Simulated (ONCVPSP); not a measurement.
## indium: ONCV pseudisation with PBE, scalar-relativistic reference atom.

| Item | Value |
| --- | --- |
| Element | indium (In) |
| Generator | ONCVPSP 4.0.1 |
| Type | optimised norm-conserving Vanderbilt (ONCV) |
| Functional | PBE |
| Relativity | scalar-relativistic |
| Frozen core | [Kr] |
| Valence charge | 13 |
| Reference configuration | 4d10 5s1.75 5p1.25 |
| Partial waves | 5s: rc 1.65 bohr, ncon 3, nbas 6, qcut 4.7 1/bohr, 1 projector; 5p: rc 3.05 bohr, ncon 4, nbas 8, qcut 2.7 1/bohr, 1 projector; 4d: rc 1.25 bohr, ncon 3, nbas 7, qcut 14.4 1/bohr, 2 projectors, debl 0.7 Ha |
| Local potential | polynomial inside 0.80 bohr (lpopt 5, dvloc0 2 Ha) |
| Core correction | polynomial model core, fcfact 0.2 |

All-electron outer shells of the reference configuration (PBE, scalar-relativistic, ld1.x):

```
shell  level (eV)  outermost node (bohr)  outermost maximum (bohr)
   4s     -120.10                   0.41                      0.77
   4p      -78.57                   0.42                      0.82
   4d      -19.05                   0.40                      0.94
   5s       -8.47                   1.02                      2.16
   5p       -2.70                   1.14                      2.85
```

Problem. Does the generator finish with these settings?

Solution. No. ONCVPSP 4.0.1 stopped with "ERROR pspot: first pseudo wave function has node, program will stop": the optimised pseudo-wave of the first projector has a node, so the radial equation cannot be inverted for a potential. It happened in the s channel.

Timing: the ONCVPSP run behind this lasted 0.17 s of wall time on one thread (processor not recorded).
